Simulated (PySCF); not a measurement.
Zn(Et)(SH) (C₂H₆SZn), SMILES C[CH2][Zn][SH]. Atoms are numbered in the order given.

```xyz
10

Zn     0.0617    -0.0051     0.1833
C      0.7709    -1.6629    -0.5664
C      0.5172    -1.8594    -2.0666
H      0.3323    -2.5013     0.0184
H      1.8608    -1.6840    -0.3462
H      0.9728    -1.0534    -2.6785
H     -0.5652    -1.8748    -2.3111
H      0.9424    -2.8190    -2.4348
S     -0.7192     1.8763     1.0164
H     -1.6168     1.1992     1.7897
```

Geometry optimised at PBE-D3(BJ)/def2-SVP. The isomer is the one that the SMILES or the coordinates give; other isomers of the formula were not compared. Other conformers were not sampled.

Method: ωB97X/def2-TZVP (PySCF).

ESP charges are fitted to the potential on shells at 1.4 to 2.0 van der Waals radii. Atomic charges (e):

```tsv
atom	ESP fit	Löwdin	IAO	meta-Löwdin
Zn1	0.44	0.19	1.19	1.07
C2	-0.08	-0.52	-0.77	-0.66
C3	0.00	-0.35	-0.39	-0.31
H4	-0.02	0.14	0.13	0.10
H5	-0.02	0.14	0.13	0.10
H6	0.01	0.12	0.13	0.10
H7	-0.02	0.12	0.13	0.10
H8	0.01	0.11	0.13	0.10
S9	-0.46	-0.02	-0.75	-0.70
H10	0.15	0.06	0.09	0.09
```
